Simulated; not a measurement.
# Ligand exchange: C3H7F + GeH3(NH2) → C3H9N + GeH3F

Species: C3H7F (2-fluoropropane) `CC(C)F`, singlet; GeH3(NH2), singlet; C3H9N (isopropylamine) `CC(C)N`, singlet; GeH3F (fluorogermane) `[F][GeH3]`, singlet. The partners trade F for NH2: C–F and Ge–NH2 bonds give way to C–NH2 and Ge–F.

Shapes, held fixed at every level: PBE0-D4/def2-TZVP. Flexible molecules stand in one conformer, not always the lowest. Programs: an electronic-structure code. The zero-point and thermal change to 298 K, harmonic and unscaled (PBE0-D4/def2-TZVP), is +3.1 kJ/mol.

```
                level                   kind  ΔH(298 K) (kJ/mol)  less CCSD(T)/def2-TZVPP core time (sum over the molecules)
          HF/def2-SVP           Hartree–Fock               -48.5                     +1.5                                  –
        HF/def2-TZVPP           Hartree–Fock               -47.6                     +2.4                                  –
    PBE-D4/def2-TZVPP                    GGA               -46.5                     +3.5                               19 s
 r2SCAN-D4/def2-TZVPP               meta-GGA               -46.4                     +3.6                               36 s
  BHLYP-D4/def2-TZVPP          global hybrid               -48.7                     +1.3                               20 s
   PBE0-D4/def2-TZVPP          global hybrid               -47.3                     +2.7                               20 s
r2SCAN0-D4/def2-TZVPP          global hybrid               -47.4                     +2.6                               33 s
   CCSD(T)/def2-TZVPP  coupled cluster or CI               -50.0                      0.0                             10 min
```

The highest level, CCSD(T)/def2-TZVPP, gives ΔH(298 K) = -50.0 kJ/mol; the levels span -50.0 to -46.4. The column of differences is taken from that level and isn't an error. No measured value is set beside it here. Relativity is left out for Ge unless named. Correlated rows may include outer-core shells of Ge, which these sets cover unevenly. Core time is wall time times threads, on shared x86 and Arm servers, and rough.

Run times: 32 timed runs behind this (inputs of 5 to 13 atoms) needed 1.2 s to 2 min of wall time each (median 3 s), on 2 to 4 threads of Arm Neoverse V2 (where recorded). Of these: BHLYP-D4/def2-TZVPP single point (4 runs), 1.4 to 2.5 s each; PBE-D4/def2-TZVPP single point (4 runs), 1.2 to 2.5 s each; CCSD(T)/def2-SVP single point (4 runs), 1.4 to 3.5 s each; r2SCAN0-D4/def2-TZVPP single point (4 runs), 2.8 to 3.8 s each; CCSD(T)/def2-TZVPP single point (4 runs), 15 s to 1.7 min each; PBE0-D4/def2-TZVP vibrational analysis (4 runs), 36 s to 2 min each. Each time covers all that its run computed. Some hosts were shared, and the program was a development build.
